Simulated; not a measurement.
Mc, configuration [Rn] 5f14 6d10 7s2 7p3 (a chosen configuration; the ground configuration is not known). All-electron calculation, scalar-relativistic Kohn-Sham, HCTH/407, spin-polarised, spherical densities, finite nucleus; open shells are filled with parallel spins first (spin-orbit coupling, left out, can overturn this in heavy ions); Fermi nuclear charge, rms radius 6.1 fm (estimated from 0.836 A^(1/3) + 0.57 fm). Program: a radial shooting solver on a logarithmic mesh with Libxc functionals.

Radial electron density D(r) = 4 pi r^2 rho(r):

| r (bohr) | D(r) (e/bohr) | spin D(r) |
|---|---|---|
| 0.001843 | 130.5 | -0.000161 |
| 0.002538 | 157.3 | -0.0000528 |
| 0.003496 | 177.9 | 0.000275 |
| 0.004814 | 185.8 | 0.00106 |
| 0.00663 | 177.2 | 0.00273 |
| 0.00913 | 159.3 | 0.00581 |
| 0.01257 | 153.5 | 0.0104 |
| 0.01731 | 181.5 | 0.0150 |
| 0.02384 | 229.3 | 0.0144 |
| 0.03284 | 240.1 | 0.00409 |
| 0.04522 | 201.7 | -0.00580 |
| 0.06227 | 203.6 | 0.00790 |
| 0.08576 | 243.6 | 0.0225 |
| 0.1181 | 196.9 | -0.000159 |
| 0.1626 | 172.3 | 0.0230 |
| 0.224 | 185.1 | 0.0224 |
| 0.3084 | 102.5 | 0.0166 |
| 0.4248 | 81.24 | 0.0698 |
| 0.585 | 69.66 | -0.0127 |
| 0.8056 | 37.73 | 0.210 |
| 1.109 | 22.63 | -0.0256 |
| 1.528 | 11.79 | 0.0919 |
| 2.104 | 4.998 | 1.04 |
| 2.897 | 2.000 | 1.23 |
| 3.99 | 0.7200 | 0.603 |
| 5.495 | 0.1415 | 0.139 |
| 7.567 | 0.01585 | 0.0158 |
| 10.42 | 0.0007582 | 0.000758 |

D(r) has 5 maxima, at r = 0.00478, 0.0296, 0.0871, 0.203, 0.468 bohr, and minima at 0.0115, 0.0526, 0.148, 0.383 bohr, inside which lie 1.75, 10.40, 30.21, 62.70 electrons.

Run time: the calculation behind this took 0.56 s of wall time on one thread (processor not recorded).
